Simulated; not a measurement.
Input (B3LYP/def2-TZVPD):

Input:
```yaml
crystal:
  periodic: [false, false, false]
  atoms:
    - {symbol: Sn, position_ang: [-0.00000000, -0.00000000, -0.01222181]}
    - {symbol: O, position_ang: [-0.00000000, -0.00000000, -1.81101756]}
    - {symbol: O, position_ang: [0.00000000, 0.00000000, 1.88740388]}
basis:
  gaussian:
    orbitals: def2-TZVPD
hamiltonian:
  xc: {name: B3LYP}
total_charge: 1
magnetization: {spin_polarized: true, initial_magnetization: 1}
output: {forces: true}
```

End of the output:

```
integrals: 0.05 GiB planned
832 factors; their error is unknown
mean field: 0.59 GiB planned
mean field evaluation 1: about -9887.6679 eV, gradient 8.7e1 eV
mean field evaluation 2: about -9707.2405 eV, gradient 1.6e2 eV
mean field evaluation 4: about -9911.1048 eV, gradient 3.2e1 eV
mean field evaluation 8: about -9916.1831 eV, gradient 1.3e0 eV
mean field evaluation 16: about -9916.2626 eV, gradient 1.0e-2 eV
mean field evaluation 32: about -9916.0675 eV, gradient 1.8e0 eV
mean field -9916.26257993 eV, -364.4159283282 hartree, gradient 2.8e-5 eV, S^2 0.781615; 3 other end points of the search recorded, 0 dependent functions left out
the calculation of the forces begins
reference -9916.26281148 eV, -364.4159368376 hartree; 19, 18 occupied and 117, 118 virtual orbitals, 832 factors
Total energy: -9916.26281148 eV, -364.4159368376 hartree
Atom 0 at    -0.000000    -0.000000    -0.012222 Å, force     0.000000    -0.000000    -0.018003 eV/Å
Atom 1 at    -0.000000    -0.000000    -1.811018 Å, force    -0.000000     0.000000     0.000334 eV/Å
Atom 2 at     0.000000     0.000000     1.887404 Å, force    -0.000000     0.000000     0.017669 eV/Å
Dipole moment:     0.000000     0.000000     0.320343 e Å
```
